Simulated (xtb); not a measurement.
xtb input:

```bash
xtb mol.xyz --gfn 1 --sp --chrg 0 --uhf 0
```
mol.xyz:
```
16

C     -2.52831680     0.11578448    -0.31820837
C     -1.30829404    -0.68360827     0.11283828
C      0.00272991     0.07041121    -0.02572386
O      0.04674111     1.20556900    -0.44043968
C      1.25530769    -0.68304098     0.38645007
C      2.53747260     0.12036634     0.23193359
H     -2.62577409     1.02640289     0.27257370
H     -2.44824723     0.41558141    -1.36296400
H     -3.43748333    -0.47445038    -0.19650314
H     -1.39588158    -1.00575547     1.15646321
H     -1.21969244    -1.61109044    -0.46374638
H      1.11796635    -1.01267743     1.42230743
H      1.29460508    -1.60641661    -0.20213854
H      3.40086801    -0.46994954     0.54152794
H      2.50417452     1.02692192     0.83596329
H      2.68213966     0.42740496    -0.80370437
```

Q: Predict the final energy.

A: -20.66912 Eh (GFN1-xTB).
